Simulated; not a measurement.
Consider the ligand exchange at the Si–C bond: `[SiH3]CC1[SiH2][SiH2]1` + `NC(O)(F)F` → `NC(F)(F)O[SiH3]` + `CC1[SiH2][SiH2]1`.

Gas-phase electronic energies from the program, PBE0-D4/def2-TZVP geometries. CCSD(T)/CBS is the MP2 limit (def2-TZVPP, def2-QZVPP) plus CCSD(T) − MP2 in def2-TZVPP, frozen cores. Functionals use def2-TZVPP. Each species was taken in one conformer, which may not be the lowest.

CCSD(T)/CBS gives -0.93 eV.

Q: Another level gave -0.81 eV. Which?
A. PBE-D4/def2-TZVPP
B. HF/def2-TZVPP
C. ωB97X-V/def2-TZVPP
D. PBE0/def2-TZVPP

A: A. PBE-D4 -0.81, HF/def2-TZVPP -1.15, ωB97X-V -0.95, PBE0 -0.87 eV.

Largest T1 diagnostic among the species: 0.013.

The D4 term adds +0.05 eV with B3LYP and +0.03 eV with PBE0; it sums over pairs of atoms, weighted by their polarisabilities, and B3LYP, whose exchange is more repulsive, gets the larger term. In def2-TZVPP, CCSD(T) changes the Hartree–Fock value by +0.22 eV (the triples alone add +0.03 eV) and MP2 changes it by +0.21 eV.

B3LYP here is the variant with VWN-RPA as its local correlation; programs differ in this.

CCSD(T)/CBS has its own doubt, a few kJ/mol and more with outer-core shells, so smaller differences from it don't rank the levels.

Wall times of runs on species here (8 to 15 atoms): PBE-D4/def2-TZVPP single point (4 runs), 1.1 to 2.8 s each on 2 to 4 threads, plus one NVIDIA H100 GPU for one of the runs; PBE0-D4/def2-TZVP vibrational analysis, 1.8 min on 2 threads. They ran on various AMD EPYC and Arm Neoverse processors. The hosts and some GPUs were shared, so the times are rough. The program was a development build.
